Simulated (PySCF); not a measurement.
These 3 structures share the formula C4H17N3Si3. Theory: PySCF, PBE0-D3(BJ)/def2-SVP geometry optimisation, gas phase. One conformer each; no zero-point energy, no entropy. No frequencies were run at this level. Point groups hold within 0.08 Å.

Question: Order them by energy at this level, lowest first, and give relative energies in kcal/mol.
A. `[CH3:1][CH2:2][CH2:3][Si@@H:4]1[NH:5][SiH2:6][NH:7][Si@H:8]([CH3:9])[NH:10]1` with C1–C2–C3–Si4 178°, C2–C3–Si4–N5 174°
B. `[NH2:1][SiH2:2][N:3]([SiH3:4])[SiH2:5][N:6]1[CH2:7][CH2:8][CH2:9][CH2:10]1` with H–N1–Si2–N3 -136° and 75°, N1–Si2–N3–Si4 -102°, Si2–N3–Si5–N6 -112°, N3–Si5–N6–C7 -137°, Si5–N6–C7–C8 -122°, N6–C7–C8–C9 -22°, C7–C8–C9–C10 -1°, C8–C9–C10–N6 24°
C. `[CH3:1][CH:2]([CH3:3])[Si@@H:4]1[NH:5][SiH2:6][NH:7][Si@@H:8]([CH3:9])[NH:10]1` with C1–C2–Si4–N5 55°, C2–Si4–N5–Si6 -159°, Si4–N5–Si6–N7 40°, N5–Si6–N7–Si8 7°, Si6–N7–Si8–C9 -164°

Answer: C (0.0), A (2.1), B (52.6).

As drawn, the lowest has an Si–C bond, which the highest lacks. Neighbours under 2.5 kcal/mol apart (CC(C)[Si@@H]1N[SiH2]N[Si@@H](C)N1 and CCC[Si@@H]1N[SiH2]N[Si@H](C)N1) can change places with a better method, another conformer or zero-point energy.

```json
{"SMILES": "CC(C)[Si@@H]1N[SiH2]N[Si@@H](C)N1", "E (Eh)": "-1194.34918", "E rel (kcal/mol)": "0.0", "dipole (D)": "1.10", "point group": "C1", "A, B, C (MHz)": "1161, 612.2, 468.4"}
{"SMILES": "CCC[Si@@H]1N[SiH2]N[Si@H](C)N1", "E (Eh)": "-1194.34581", "E rel (kcal/mol)": "2.1", "dipole (D)": "1.00", "point group": "C1", "A, B, C (MHz)": "1150, 504.3, 390.3"}
{"SMILES": "N[SiH2]N([SiH3])[SiH2]N1CCCC1", "E (Eh)": "-1194.26533", "E rel (kcal/mol)": "52.6", "dipole (D)": "2.21", "point group": "C1", "A, B, C (MHz)": "1292, 521.8, 442.6"}
```

Q: How do the relative energies change in single points at CAM-B3LYP/pcSseg-1 (no added dispersion term) on the same geometries?

A: 
```csv
SMILES,PBE0-D3(BJ)/def2-SVP (kcal/mol),CAM-B3LYP/pcSseg-1 (kcal/mol),shift
CC(C)[Si@@H]1N[SiH2]N[Si@@H](C)N1,0.0,0.0,0.0
CCC[Si@@H]1N[SiH2]N[Si@H](C)N1,2.1,0.2,-1.9
N[SiH2]N([SiH3])[SiH2]N1CCCC1,52.6,54.8,+2.2
```

Each column counts from its own lowest isomer. The order is unchanged; the largest shift is 2.2 kcal/mol.

Q: As an exercise, what shares would exp(−E/RT) give at 298.15 K from these electronic energies alone (no entropy, no degeneracies)?

A: RT = 0.592 kcal/mol: CC(C)[Si@@H]1N[SiH2]N[Si@@H](C)N1 97.3 %, CCC[Si@@H]1N[SiH2]N[Si@H](C)N1 2.7 %, N[SiH2]N([SiH3])[SiH2]N1CCCC1 under 0.1 %.

Wall times with 27 atoms in the input: CAM-B3LYP/pcSseg-1 NMR shielding (3 runs), 4.8 to 5.9 min each; PBE0-D3(BJ)/def2-SVP geometry optimisation (3 runs), 28 to 33 min each. They ran on one thread of Intel Xeon at 2.5 GHz. This isn't a like-for-like benchmark. The hosts were shared, so the times are rough.
